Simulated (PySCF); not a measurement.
**Rn⁸⁴⁺: ionisation energy**

Rn⁸⁴⁺ 1s2 (1S) → Rn⁸⁵⁺ 1s1 (2S), as a difference of total energies. Calculation: PySCF 2.14, in an uncontracted even-tempered set (16 s from 290 bohr⁻², ratio 2.2; 7 p from 440 bohr⁻², ratio 2.4; 4 d from 1300 bohr⁻², ratio 2.4; 3 f from 2000 bohr⁻², ratio 2.4; 3 g from 3000 bohr⁻², ratio 2.4); scalar relativity by spin-free X2C-1e. Correlated levels: nothing frozen; virtual orbitals above 40 to 60 times the deepest correlated orbital energy dropped. The calculations carry no spin-orbit coupling.

| method | ionisation energy (eV) | difference from reference (eV) |
| --- | --- | --- |
| UHF | 111171.5 | +325.2 |
| LDA | 111062.1 | +215.8 |
| PBE | 111189.7 | +343.4 |
| PBE0 | 111185.3 | +339.0 |
| r2SCAN | 111190.5 | +344.2 |
| BHandHLYP | 111186.8 | +340.5 |
| M06 | 111205.2 | +358.9 |
| MP2 (all electrons) | 111173.9 | +327.6 |
| SCS-MP2 (all electrons) | 111174.3 | +328.0 |

Reference: 110846.3 ± 0.5 eV (theoretical estimate listed by NIST; NIST Atomic Spectra Database, ionization energies).

For this ion Breit and QED terms and the two-electron picture change, all absent here, outweigh the differences among the correlated methods.
